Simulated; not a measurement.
The numbers below are computed, except where a source is named.
Dispersion coefficients C6 (hartree bohr^6) between ground-configuration atoms and ions, from the Casimir-Polder integral (3/pi) of alpha_A(iw) alpha_B(iw). Code: a radial shooting solver on a logarithmic mesh with Libxc functionals. Model: scalar-relativistic Kohn-Sham, LDA (Slater exchange, Perdew-Wang correlation), spin-polarised, spherical densities, finite nucleus; open shells are filled with parallel spins first (spin-orbit coupling, left out, can overturn this in heavy ions); Fermi nuclear charge, rms radius of each element as measured or else 0.836 A^(1/3) + 0.57 fm. Response by self-consistent Sternheimer equations with the Hartree and adiabatic LDA kernel, the relativistic mass of each level held fixed and spin-orbit coupling left out. For heavy and open-shell atoms this level of theory can miss by tens of per cent.

C6,Ba,Ba+,I+,Si,Gd,Fe,Cu
Ba,4453,,,,,,
Ba+,2245,1150,,,,,
I+,682.4,379.7,175.7,,,,
Si,1138,601.2,229.9,343.2,,,
Gd,3028,1553,516.1,823.4,2109,,
Fe,1406,735.0,266.6,407.3,1003,488.9,
Cu,994.3,522.8,194.7,291.3,712.5,348.9,249.7

Static polarisabilities (bohr^3): Ba ([Xe] 6s2) 238.6, Ba+ ([Xe] 6s1) 110.6, I+ ([Kr] 4d10 5s2 5p4) 20.32, Si ([Ne] 3s2 3p2) 41.93, Gd ([Xe] 4f7 5d1 6s2) 140.0, Fe ([Ar] 3d6 4s2) 56.13, Cu ([Ar] 3d10 4s1) 39.11. The combination rule 2 Ca Cb / ((alpha_b/alpha_a) Ca + (alpha_a/alpha_b) Cb) gives 727.0 for Fe-Ba+, against 735.0 from the integral.

Run times: 7 timed runs behind this took 0.39 to 1.6 s of wall time each (median 1.2 s), on one thread (processor not recorded).
